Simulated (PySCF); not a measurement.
C7H7, the 3-methylphenyl (m-tolyl) cation rather than benzyl or tropylium, charge +1, singlet, geometry from GFN2-xTB (a state made from the parent by changing its charge).

PySCF was given this input:
```python
from pyscf import gto, scf, dft

mol = gto.M(
    atom='''
C     2.293435    0.493911    0.321693
C     0.857489    0.188060    0.112994
C     0.496729   -1.187209   -0.057246
C    -0.803053   -1.299319   -0.217684
C    -1.893555   -0.555937   -0.275533
C    -1.481884    0.789163   -0.098973
C    -0.160158    1.132445    0.085670
H     2.619643    0.144548    1.301919
H     2.917536    0.006709   -0.425372
H     2.459312    1.567165    0.267873
H     1.247222   -1.957769   -0.038841
H    -2.920276   -0.834842   -0.423985
H    -2.267870    1.531078   -0.120321
H     0.090408    2.176423    0.213204
''',
    basis='sto-3g',
    charge=1,
    spin=0,
    verbose=4,
)

mf = dft.RKS(mol)
mf.xc = 'blyp'
mf.disp = 'd3bjm'
mf.kernel()
```

### Question
What does this run give for the nuclear repulsion energy, number of basis functions, total energy, Mulliken (on the basis functions themselves) charges in atom order?

### Answer

| Property | Value |
|---|---|
| nuclear repulsion energy | 262.5703 Eh |
| number of basis functions | 42 |
| total energy | -267.187802 Ha |
| Mulliken (on the basis functions themselves) charges in atom order | C1 -0.23, C2 0.08, C3 -0.08, C4 0.24, C5 -0.07, C6 -0.02, C7 -0.05, H8 0.14, H9 0.13, H10 0.14, H11 0.20, H12 0.20, H13 0.17, H14 0.15 |
